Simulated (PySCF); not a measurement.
# From a computed spectrum to the compound

A species of 9 atoms with charge -1 has these harmonic modes (PBE0, small Gaussian bases with core potentials, PySCF 2.14.0):

```
cm⁻¹  km/mol  symmetry
  47     0.0         e
  47     0.0         e
  55    20.4        t2
  55    20.4        t2
  55    20.4        t2
 150     0.0        t1
 150     0.0        t1
 150     0.0        t1
 191     2.1        t2
 191     2.1        t2
 191     2.1        t2
 201     0.0         e
 201     0.0         e
 296     0.0        a1
 311   136.9        t2
 311   136.9        t2
 311   136.9        t2
2273    38.5        t2
2273    38.5        t2
2273    38.5        t2
2273     0.0        a1
```

Which species is it, and in which structure?

[La(CN)4]− (singlet):
```xyz
9

La    0.0000    0.0000    0.0000
C     1.4736    1.4736    1.4736
N     2.1477    2.1477    2.1477
C    -1.4736   -1.4736    1.4736
N    -2.1477   -2.1477    2.1477
C     1.4736   -1.4736   -1.4736
N     2.1477   -2.1477   -2.1477
C    -1.4736    1.4736   -1.4736
N    -2.1477    2.1477   -2.1477
```
Ideal gas at 298.15 K and 1 bar: S = 489.1 J/(mol K), Cp = 165.0 J/(mol K), H − H(0 K) = 37.7 kJ/mol (rigid rotor, harmonic modes, spin degeneracy alone; the modes under 60 cm⁻¹ make these uncertain). 
 The answer isn't unique; the calculation gave this one.

Timing: the PySCF run behind this (9 atoms in its input) took 1.9 min on 4 threads of Intel Xeon at 2.5 GHz (Skylake/Cascade Lake). The host was shared, so the time is rough.
